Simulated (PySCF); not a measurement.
From one molecule to another.

First species: [CrO3F]- (charge -1 and singlet state).
Cartesian coordinates in Å at the PBE0-D3(BJ)/def2-SVP level; atoms count from 1:
```xyz
5
CrFO3 angstrom
Cr     0.024    0.045    0.019
O      0.013    0.002    1.591
O      1.499    0.038   -0.522
O     -0.750    1.309   -0.508
F     -0.786   -1.394   -0.581
```

Second species: C6H9NS.
Numbering: `[CH3:1][C:2]#[C:3][CH2:4][N:5]([CH3:6])[CH:7]=[S:8]` (hydrogens: H9, H10, H11 on C1; H12, H13 on C4; H14, H15, H16 on C6; H17 on C7)

Structure used (PBE0-D3(BJ)/def2-SVP), in Å, numbered top down from 1:
```
atom  x, y, z in Å
C1     3.7418    0.5309    1.0114
C2     2.3935    0.4869    0.4701
C3     1.2734    0.4370    0.0098
C4    -0.0714    0.3779   -0.5546
N5    -1.1108    0.3034    0.4570
C6    -1.2104    1.4124    1.3738
C7    -1.9422   -0.7491    0.5229
S8    -1.9860   -2.0747   -0.4457
H9     4.1457   -0.4830    1.1568
H10    3.7635    1.0453    1.9847
H11    4.4210    1.0707    0.3333
H12   -0.2520    1.2620   -1.1931
H13   -0.1911   -0.5211   -1.1844
H14   -1.4649    2.3429    0.8382
H15   -0.2534    1.5656    1.8974
H16   -1.9938    1.2077    2.1150
H17   -2.6623   -0.6439    1.3503
```

Levels: wB97X-D/def2-SVPD for HOMO energy, LUMO energy, HOMO–LUMO gap, static isotropic polarisability and electronic spatial extent ⟨r²⟩ about the centre of nuclear charge; TDDFT wB97X-D/def2-SVPD for lowest singlet excitation. Geometries: PBE0-D3(BJ)/def2-SVP. All species are isolated and taken at one optimised geometry, non-relativistic unless stated; the electronic structure was computed with PySCF and density fitting.

The conformers computed, where there is a choice (atom-mapped SMILES and torsion angles):
- `[CH3:1][C:2]#[C:3][CH2:4][N:5]([CH3:6])[CH:7]=[S:8]`: C3–C4–N5–C6 62°, C4–N5–C7–S8 -1°

(1) Which has the higher static isotropic polarisability?

(2) Which of the two has the higher HOMO energy, and by how much?

(3) Which has the higher HOMO–LUMO gap?

(4) Which of the two has the higher LUMO energy, and by how much?

(5) Which of the two has the higher ⟨r²⟩, and by how much?

Answers

(1) The second: 107.3 au against 48.1 au, a difference of 59.2 au.

(2) The first: -5.17 eV against -7.94 eV, a difference of 2.77 eV.

(3) The first: 9.32 eV against 8.76 eV, a difference of 0.56 eV.

(4) The first: 4.15 eV against 0.82 eV, a difference of 3.33 eV.

(5) The second: 1684 bohr² against 411 bohr², a difference of 1273 bohr².

On the first: S1 lies 5.84 eV below the HOMO–LUMO gap. The principal polarisabilities are 40.6, 51.8 and 51.9 au; their mean is the isotropic value. The geometry's basis has no diffuse functions, a weakness for an anion.

On the second: The polarisability is 15.90 Å³ as a volume (1 au = 0.148185 Å³), or 1.58 au for each of the 68 electrons. No computed singlet falls in the visible range (750 to 380 nm, 1.65 to 3.26 eV); S1 lies 0.25 eV above its blue end.

Of two timed runs behind this (TDDFT wB97X-D/def2-SVPD; inputs of 5 to 17 atoms), the shorter took 11 s of wall time and the longer 2.4 min, on one thread (processor not recorded).
